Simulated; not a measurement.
`[F][SbH][AlH2]` + CH₃OH → `C[O][SbH][F]` + `[AlH3]` at 500 K and 1 bar (cleavage of the Sb–Al bond).

Calculated with an electronic-structure code (gas phase, PBE0-D4/def2-TZVP geometries, no zero-point term in ΔE). CCSD(T)/CBS adds triple-zeta CCSD(T) − MP2 to the extrapolated MP2 energy (def2 sets, frozen cores). This one scheme is used for every species. Elements past krypton have def2 core potentials. For Sb outer-core shells are correlated without core-valence functions, which leaves a few kJ/mol of doubt a bond. One conformer a species, not always the lowest.

```csv
species,CCSD(T)/CBS energy (Eh),H − E (kJ/mol),S (J/(mol·K))
`[F][SbH][AlH2]`,-583.62706,94.2,381.2
CH₃OH,-115.61712,157.0,265.4
`C[O][SbH][F]`,-455.46005,170.8,385.2
`[AlH3]`,-243.78045,68.7,232.2
```

H − E and S are ideal-gas, rigid-rotor, harmonic terms from PBE0-D4/def2-TZVP, for one conformer and one mirror image of each species. 1 Eh = 2625.50 kJ/mol, R = 8.31446 J/(mol·K).

Q: By hand: ΔE, ΔH, ΔS and ΔG.

A: ΔE = (-455.46005) + (-243.78045) − (-583.62706) − (-115.61712) = 0.00368 Eh = 9.7 kJ/mol. Δ(H − E) = 170.8 + 68.7 − 94.2 − 157.0 = -11.7, so ΔH = -2.0 kJ/mol. ΔS = 385.2 + 232.2 − 381.2 − 265.4 = -29.2 J/(mol·K). ΔG = -2.0 − 500 × (-29.2)/1000 = 12.6 kJ/mol.

Q: By hand: the equilibrium constant, and the temperature at which ΔG would vanish if ΔH and ΔS stayed fixed.

A: log₁₀ K = −ΔG/(RT ln 10) = -1.3. ΔG = 0 at ΔH/ΔS = 68 K, though so small a ΔH makes that figure unsure.

TΔS isn't small against ΔH here. A doubt of 5 kJ/mol in ΔE shifts log₁₀ K by 0.5 here. Other conformers and mirror images would add mixing entropy, several J/(mol·K) or more a flexible species. These are equilibria of isolated gas molecules and say nothing of rates. Largest T1 diagnostic: 0.015 (customary marks: 0.02 for closed shells, 0.045 for open ones).

Wall-clock times of runs on species here (4 to 8 atoms): PBE0-D4/def2-TZVP relaxation (4 runs), 1.1 to 45 s each; PBE0-D4/def2-TZVP vibrational analysis (4 runs), 6 s to 1.7 min each. They ran on 2 threads of Intel Xeon Platinum 8581C (where recorded). Some hosts were shared, and the program was a development build.
